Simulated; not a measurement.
Reaction (isomerisation): `C[O][Zn][Cl]` → `[OH][Zn][CH2]Cl`

Gas-phase electronic energies from the program, PBE0-D4/def2-TZVP geometries. CCSD(T)/CBS adds triple-zeta CCSD(T) − MP2 to the extrapolated MP2 energy (def2 sets, frozen cores). DFT in def2-TZVPP. Scalar relativity is left out up to krypton. One conformer a species, not always the lowest.

Task: Is it downhill or uphill in electronic energy at CCSD(T)/CBS, and by how much? (Estimate.)

Result: The calculation gave: Uphill: ΔE = +105.6 kJ/mol.

Task: What do these levels give: r2SCAN-D4, ωB97X-V, LC-ωPBE, HF/def2-SVP, HF/def2-TZVPP, CCSD/def2-TZVPP? (An estimate is asked.)

Result: Computed: r2SCAN-D4 104.7, ωB97X-V 109.1, LC-ωPBE 105.8, HF/def2-SVP 168.3, HF/def2-TZVPP 147.4, CCSD/def2-TZVPP 110.2 kJ/mol.

Largest T1 diagnostic among the species: 0.015.

Leaving LDA and LC-ωPBE aside and taking each functional with its dispersion term where it has one, the values, not all of them listed here, spread over 28.3 kJ/mol, from revPBE-D4 to BHLYP-D4. LDA lies −3.1 kJ/mol from PBE without D4. In def2-TZVPP, CCSD(T) changes the Hartree–Fock value by −42.8 kJ/mol (the triples alone add −5.6 kJ/mol) and MP2 by −49.4 kJ/mol.

Wall-clock times of runs on species here (7 atoms): revPBE-D4/def2-TZVPP single point (2 runs), 1.2 to 2.8 s each; PBE0-D4/def2-TZVP relaxation (2 runs), 25 s to 4.5 min each. They ran on 2 to 4 threads of AMD EPYC 7R43 or Arm Neoverse V2. The hosts were shared, and the program was a development build.
